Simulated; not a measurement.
Initial-state core-level shifts of neutral dubnium when its valence configuration changes from [Rn] 5f14 6d3 7s2. All-electron calculation, Dirac Kohn-Sham, PBE, spin-unpolarised, spherical densities, point nucleus; open shells fill j = l - 1/2 first. Program: a radial shooting solver on a logarithmic mesh with Libxc functionals. Shifts are changes of the shell-averaged eigenvalues in eV (positive: less bound).

[
 {"valence": "5f13 6d3 7s2 7p1", "2s": "-9.107", "3p": "-9.633", "3d": "-9.626", "4s": "-9.559"},
 {"valence": "5f14 6d3 7s1 7p1", "2s": "-1.202", "3p": "-1.204", "3d": "-1.203", "4s": "-1.207"},
 {"valence": "5f14 6d3 7s1.5 7p0.5", "2s": "-0.613", "3p": "-0.614", "3d": "-0.613", "4s": "-0.615"},
 {"valence": "5f14 6d2 7s2 7p1", "2s": "-2.588", "3p": "-2.568", "3d": "-2.574", "4s": "-2.566"},
 {"valence": "5f12 6d5 7s2", "2s": "-13.306", "3p": "-14.436", "3d": "-14.408", "4s": "-14.262"},
 {"valence": "5f14 6d1 7s2 7p2", "2s": "-5.377", "3p": "-5.328", "3d": "-5.342", "4s": "-5.321"},
 {"valence": "5f13 6d4 7s2", "2s": "-6.322", "3p": "-6.868", "3d": "-6.854", "4s": "-6.797"},
 {"valence": "5f11 6d5 7s2 7p1", "2s": "-23.138", "3p": "-24.907", "3d": "-24.870", "4s": "-24.593"},
 {"valence": "5f12 6d3 7s2 7p2", "2s": "-18.863", "3p": "-19.966", "3d": "-19.954", "4s": "-19.779"}
]

Cost: 10 timed runs behind this needed 0.32 to 0.34 s of wall time each (median 0.33 s), on one thread (processor not recorded).
